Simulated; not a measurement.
`[SiH3]C1=C[SiH2]1`. Total charge 0; spin multiplicity 1.

Cartesian coordinates in Å:
```
Si 1.359 0.023 -1.128
C -0.044 -0.097 0.065
C -0.648 -1.008 0.833
Si -1.444 0.595 1.015
H 2.038 -1.289 -1.300
H 0.842 0.484 -2.443
H 2.340 1.021 -0.628
H -0.495 -2.065 1.019
H -2.737 0.894 0.358
H -1.211 1.442 2.208
```

Question: List the harmonic frequencies (cm⁻¹, unscaled) at PBE0-D4/def2-TZVP. (Estimate.)

Answer: The calculation gave: 98, 159, 208, 433, 569, 622, 632, 650, 693, 795, 844, 883, 918, 941, 942, 984, 1073, 1597, 2216, 2229, 2229, 2239, 2249, 3195.

Question: Is this a minimum?

Answer: Yes, all 24 modes are real.

Question: Give the ideal-gas thermochemistry at 298.15 K and 1 bar (rigid rotor, harmonic oscillator; point group Cs, symmetry number 1).

Answer: Zero-point energy 163.9 kJ/mol; H(298) − E = 182.5 kJ/mol; entropy 323.8 J/(mol·K), of which translation 164.4, rotation 109.0, vibration 50.4; G(298) − E = 86.0 kJ/mol. Modes under 100 cm⁻¹ are hindered rotations or soft bends, so the harmonic entropy is rough.

Question: And at 400, 500, 600, 800 and 1000 K?

Answer: 
```json
{"T (K)": "400", "H − E (kJ/mol)": "193.9", "S (J/mol/K)": "356.4", "G − E (kJ/mol)": "51.3"}
{"T (K)": "500", "H − E (kJ/mol)": "207.0", "S (J/mol/K)": "385.6", "G − E (kJ/mol)": "14.2"}
{"T (K)": "600", "H − E (kJ/mol)": "221.7", "S (J/mol/K)": "412.3", "G − E (kJ/mol)": "-25.7"}
{"T (K)": "800", "H − E (kJ/mol)": "254.6", "S (J/mol/K)": "459.5", "G − E (kJ/mol)": "-113.0"}
{"T (K)": "1000", "H − E (kJ/mol)": "290.9", "S (J/mol/K)": "500.0", "G − E (kJ/mol)": "-209.1"}
```

Wall-clock times of runs on this molecule (10 atoms): PBE0-D4/def2-TZVP relaxation, 74 s; PBE0-D4/def2-TZVP vibrational analysis, 2.5 min. They ran on 2 threads of Arm Neoverse V2. The hosts were shared, so the times are rough. The program was a development build.
